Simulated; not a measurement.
Values are calculated unless marked as measured or tabulated.
Task: Level of theory: scalar-relativistic Kohn-Sham, r2SCAN, spin-unpolarised, spherical densities, finite nucleus; meta-GGA in the generalised Kohn-Sham scheme; Fermi nuclear charge, rms radius of each element as measured or else 0.836 A^(1/3) + 0.57 fm (a radial shooting solver on a logarithmic mesh with Libxc functionals). Each species is in its NIST ground configuration. Rank Fm3+, Es3+, Md3+, Lr3+, U3+, Bk3+, Cm3+, Np3+, Cf3+, Am3+, Ac3+, No3+, Pu3+, Pa3+, Th3+ by Delta-SCF ionisation energy (eV), largest first.

Result: Ac3+ 47.253, Lr3+ 46.520, No3+ 45.437, Md3+ 44.319, Fm3+ 43.163, Es3+ 41.968, Cf3+ 40.730, Bk3+ 39.446, Cm3+ 38.112, Am3+ 36.724, Pu3+ 35.272, Np3+ 33.749, U3+ 32.140, Pa3+ 30.428, Th3+ 28.584.

Timing: 30 timed runs behind this took 0.14 to 0.18 s of wall time each (median 0.17 s), on one thread (processor not recorded).
